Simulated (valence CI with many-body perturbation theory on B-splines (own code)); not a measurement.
## At⁴⁴⁺: calculated level list

Method: valence CI with perturbative core correlation (CI+MBPT): five valence electrons over a frozen Dirac-Fock core [Kr], a basis of 7 s, 7 p, 8 d, 6 f, 4 g, 1 h functions for each j, with the one-electron correlation potential Σ1, the two-electron term Σ2, the three-electron term Σ3, Breit, model QED; selected CI, second order for the rest, scaled by the run's own slope (own B-spline code, finite nucleus).

The last digits are not significant, and no measured levels were compared; by estimate large intervals hold to a few tenths of a per cent, small ones and those within an open d or f shell to about a per cent. The list stops below the first excitations out of the core.

Levels 1 to 37 of 37, with energies above the lowest level, (4d3/2^4 4d5/2) J=5/2. "Leading %" is the weight of the configuration and term that name the level; weights of strongly mixed levels are sums over their largest components and can fall short. In the jj column 3d3/2^4 stands for four electrons in 3d with j = 3/2. Lifetimes count E1, E2, E3, M1 and M2 decay at the calculated energies, and are blank where another channel may lead or the interval is too uncertain; long ones can be off by a factor of two.

| No. | Configuration | Term | J | E (eV) | Leading % | Lifetime | Second component | g | Leading jj |
| --- | --- | --- | --- | --- | --- | --- | --- | --- | --- |
| 1 | 4d5 | 2D | 5/2 | 0.00 | 26 |  | 24 % 4d5 4P | 1.271 | 4d3/2^4 4d5/2 (97 %) |
| 2 | 4d5 | 6S | 5/2 | 31.28 | 34 | 1.93 μs | 22 % 4d5 2F | 1.337 | 4d3/2^3 4d5/2^2 (96 %) |
| 3 | 4d5 | 4G | 7/2 | 36.80 | 31 | 4.02 μs | 24 % 4d5 2F | 1.169 | 4d3/2^3 4d5/2^2 (99 %) |
| 4 | 4d5 | 4D | 3/2 | 37.53 | 39 | 1.84 μs | 27 % 4d5 4P | 1.147 | 4d3/2^3 4d5/2^2 (99 %) |
| 5 | 4d5 | 2H | 11/2 | 37.97 | 45 |  | 31 % 4d5 4G | 1.101 | 4d3/2^3 4d5/2^2 (99 %) |
| 6 | 4d5 | 2G | 9/2 | 40.14 | 33 | 2.66 ms | 25 % 4d5 4G | 1.135 | 4d3/2^3 4d5/2^2 (98 %) |
| 7 | 4d5 | 2D | 5/2 | 41.76 | 35 | 81.5 μs | 25 % 4d5 4D | 1.128 | 4d3/2^3 4d5/2^2 (96 %) |
| 8 | 4d5 | 4P | 1/2 | 43.39 | 38 | 376 μs | 33 % 4d5 2S | 1.763 | 4d3/2^3 4d5/2^2 (94 %) |
| 9 | 4d5 | 2F | 7/2 | 43.74 | 40 | 80.4 μs | 35 % 4d5 2G | 1.068 | 4d3/2^3 4d5/2^2 (98 %) |
| 10 | 4d5 | 2D | 3/2 | 51.81 | 63 | 20.3 μs | 19 % 4d5 4F | 0.800 | 4d3/2^3 4d5/2^2 (94 %) |
| 11 | 4d5 | 6S | 5/2 | 67.57 | 36 | 935 ns | 26 % 4d5 2D | 1.324 | 4d3/2^2 4d5/2^3 (95 %) |
| 12 | 4d5 | 4D | 7/2 | 71.74 | 52 | 1.66 μs | 42 % 4d5 4G | 1.213 | 4d3/2^2 4d5/2^3 (99 %) |
| 13 | 4d5 | 4G | 11/2 | 72.47 | 50 | 2.46 μs | 49 % 4d5 2I | 1.094 | 4d3/2^2 4d5/2^3 (99 %) |
| 14 | 4d5 | 4G | 9/2 | 73.16 | 63 | 2.47 μs | 35 % 4d5 2G | 1.145 | 4d3/2^2 4d5/2^3 (98 %) |
| 15 | 4d5 | 4D | 1/2 | 74.85 | 78 | 1.33 μs | 18 % 4d5 2S | 0.447 | 4d3/2^2 4d5/2^3 (98 %) |
| 16 | 4d5 | 2I | 13/2 | 75.30 | 100 | 12.3 μs |  | 1.071 | 4d3/2^2 4d5/2^3 (100 %) |
| 17 | 4d5 | 4P | 3/2 | 75.87 | 53 | 964 ns | 35 % 4d5 4F | 1.167 | 4d3/2^2 4d5/2^3 (98 %) |
| 18 | 4d5 | 2F | 5/2 | 76.28 | 42 | 1.74 μs | 32 % 4d5 4D | 1.020 | 4d3/2^2 4d5/2^3 (98 %) |
| 19 | 4d5 | 2H | 9/2 | 79.19 | 52 | 1.48 μs | 48 % 4d5 4F | 1.106 | 4d3/2^2 4d5/2^3 (100 %) |
| 20 | 4d5 | 2G | 7/2 | 80.10 | 61 | 4.84 μs | 35 % 4d5 2F | 0.986 | 4d3/2^2 4d5/2^3 (99 %) |
| 21 | 4d5 | 4F | 5/2 | 80.75 | 65 | 1.40 μs | 26 % 4d5 2D | 1.053 | 4d3/2^2 4d5/2^3 (98 %) |
| 22 | 4d5 | 2D | 3/2 | 80.93 | 83 | 3.58 μs | 15 % 4d5 4D | 0.862 | 4d3/2^2 4d5/2^3 (94 %) |
| 23 | 4d5 | 4P | 1/2 | 83.73 | 47 | 1.90 μs | 41 % 4d5 2P | 1.755 | 4d3/2^2 4d5/2^3 (90 %) |
| 24 | 4d5 | 2G | 7/2 | 84.15 | 48 | 2.73 μs | 32 % 4d5 2F | 1.033 | 4d3/2^2 4d5/2^3 (97 %) |
| 25 | 4d5 | 2G | 9/2 | 88.07 | 80 | 4.96 μs | 10 % 4d5 2H | 1.104 | 4d3/2^2 4d5/2^3 (98 %) |
| 26 | 4d5 | 2P | 3/2 | 94.46 | 74 | 4.74 μs | 23 % 4d5 2D | 1.184 | 4d3/2^2 4d5/2^3 (98 %) |
| 27 | 4d5 | 2D | 5/2 | 96.52 | 80 | 2.77 μs | 9 % 4d5 2F | 1.183 | 4d3/2^2 4d5/2^3 (95 %) |
| 28 | 4d5 | 4P | 5/2 | 108.90 | 34 | 612 ns | 26 % 4d5 2F | 1.246 | 4d3/2 4d5/2^4 (97 %) |
| 29 | 4d5 | 2F | 7/2 | 113.26 | 28 | 891 ns | 27 % 4d5 4F | 1.186 | 4d3/2 4d5/2^4 (99 %) |
| 30 | 4d5 | 4D | 3/2 | 114.47 | 31 | 717 ns | 29 % 4d5 2D | 1.005 | 4d3/2 4d5/2^4 (98 %) |
| 31 | 4d5 | 2H | 11/2 | 114.53 | 54 | 1.13 μs | 27 % 4d5 2I | 1.074 | 4d3/2 4d5/2^4 (99 %) |
| 32 | 4d5 | 2G | 9/2 | 117.34 | 51 | 1.26 μs | 19 % 4d5 4F | 1.117 | 4d3/2 4d5/2^4 (98 %) |
| 33 | 4d5 | 2D | 5/2 | 119.35 | 58 | 1.13 μs | 23 % 4d5 2F | 1.110 | 4d3/2 4d5/2^4 (96 %) |
| 34 | 4d5 | 2G | 7/2 | 120.86 | 50 | 1.24 μs | 36 % 4d5 2F | 1.019 | 4d3/2 4d5/2^4 (98 %) |
| 35 | 4d5 | 2P | 1/2 | 123.73 | 45 | 1.22 μs | 38 % 4d5 2S | 1.348 | 4d3/2 4d5/2^4 (94 %) |
| 36 | 4d5 | 2D | 3/2 | 131.45 | 74 | 955 ns | 16 % 4d5 2P | 0.859 | 4d3/2 4d5/2^4 (96 %) |
| 37 | 4d5 | 2D | 5/2 | 154.10 | 37 | 527 ns | 24 % 4d5 2F | 1.159 | 4d5/2^5 (97 %) |

The ionisation energy to 4d4 3P_0 of the next ion comes out as 2268 eV (NIST: 2266 ± 4 eV (theoretical)). All 37 levels together are meant to be complete up to 160.53 eV.

Time and hardware: the calculation behind this took 8.6 min of wall time on one thread of Intel Xeon at 2.3 GHz. The host was shared with other jobs, which can slow a run.
